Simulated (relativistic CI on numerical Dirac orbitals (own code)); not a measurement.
Radial Dirac CI calculation of Bk.

Command:

```sh
python run_levels.py task.json out
```

Input:

```
atom Bk  Z=97  charge=0  electrons=97
nucleus A=247  rms_radius_fm=5.8153
hamiltonian dirac-coulomb  breit=off  qed=on  c_scale=1
orbitals kli  potential=per-configuration
slater_scale 1
correlation none
mixing on
grid step=0.0125 r_max=323.6
scf mixing=0.4 start=green max_iterations=150 tolerance=2e-08 node_fill=0.05
configurations
  [Rn] 5f9 7s2
  [Rn] 5f10 7s
end
```

Output:

```
SCF 1: [Rn] 5f9 7s2
 iter      energy (Ha)   residual   last orbital (Ha)
    1    -32162.411807   2.09e+00     -0.26720
    2    -32154.852498   2.41e+00     -0.18554
    3    -32181.076677   8.48e-01     -0.41090
    4    -32183.124693   3.78e-01     -0.40058
    5    -32183.392251   3.32e-01     -0.33162
    6    -32183.455487   1.91e-01     -0.29315
    7    -32183.455923   1.89e-01     -0.29201
    8    -32183.466736   1.20e-01     -0.24980
    9    -32183.469197   9.46e-02     -0.22925
   10    -32183.469449   1.12e-01     -0.20911
   11    -32183.465654   1.38e-01     -0.19338
   12    -32183.465661   1.38e-01     -0.19347
   13    -32183.465623   1.38e-01     -0.19334
   14    -32183.465847   1.37e-01     -0.19432
   15    -32183.467078   1.12e-01     -0.20936
   16    -32183.467091   1.13e-01     -0.20830
   17    -32183.429952   1.28e-01     -0.36174
   18    -32183.458068   5.36e-02     -0.37186
   19    -32183.464985   2.71e-02     -0.37864
   20    -32183.466822   1.80e-02     -0.38316
   21    -32183.455997   5.00e-02     -0.37199
   22    -32183.462409   2.79e-02     -0.37381
   23    -32183.455786   5.83e-02     -0.37779
   24    -32183.466169   2.25e-02     -0.37438
   25    -32183.463398   3.14e-02     -0.37333
   26    -32183.465675   5.57e-03     -0.37516
   27    -32183.466070   1.45e-03     -0.37607
   28    -32183.466322   4.91e-04     -0.37576
      ... 31 steps not shown
SCF 2: [Rn] 5f10 7s
 iter      energy (Ha)   residual   last orbital (Ha)
   22    -32183.294296   6.98e-04     -0.27207
   23    -32183.294139   7.44e-04     -0.27205
   24    -32183.294001   2.60e-04     -0.27217
   25    -32183.294073   9.75e-05     -0.27210
   26    -32183.294071   4.76e-05     -0.27212
   27    -32183.294058   2.82e-05     -0.27212
   28    -32183.294061   3.71e-06     -0.27212
   29    -32183.294061   1.90e-06     -0.27213
   30    -32183.294061   3.44e-07     -0.27213
   31    -32183.294061   1.79e-07     -0.27213
   32    -32183.294061   9.09e-08     -0.27213
   33    -32183.294061   8.47e-09     -0.27213
orbital energies (Ha): 5d3/2 -4.9065  5d5/2 -4.4848  6s -2.2178  6p1/2 -1.4474  6p3/2 -1.0021  5f5/2 -0.3908  5f7/2 -0.3386  7s -0.3758
configuration averages (Ha): Dirac-Coulomb, Breit, QED
  5f9 7s2                     -32183.466387    0.000000   32.526105
  5f10 7s                     -32183.294061    0.000000   32.524958
levels: no., configuration, term, J, E (cm-1), weight
   1 5f9 7s2                6H*  15/2             0.0  0.76
   2 5f9 7s2                6H*  13/2          6581.0  0.87
   3 5f9 7s2                6F*  11/2          7394.9  0.41
   4 5f9 7s2                4F*  9/2           7826.2  0.37
   5 5f9 7s2                6H*  11/2         10539.2  0.45
   6 5f9 7s2                6H*  9/2          11733.9  0.58
   7 5f9 7s2                6F*  7/2          12920.4  0.42
   8 5f9 7s2                6H*  7/2          13577.2  0.44
   9 5f9 7s2                6F*  3/2          13773.3  0.39
  10 5f9 7s2                6H*  5/2          14703.4  0.57
  11 5f9 7s2                6F*  5/2          15577.5  0.65
  12 5f9 7s2                2K*  15/2         15870.8  0.25
  13 5f9 7s2                6F*  1/2          16492.4  0.63
  14 5f9 7s2                4K*  17/2         20457.4  0.46
lowest total energy -32151.178006 Ha
end: converged
```

Against the reference input this run has: Breit term off. The reference run ends at -32105.484378 Ha with Breit and QED terms.

With so few configurations and no correlation, terms lie too far apart (by 10 to 50 % or more near neutrality), their order can be wrong, and levels of other configurations are missing. Terms and fine structure of an open d or f shell near neutrality can be off by tens of per cent either way.
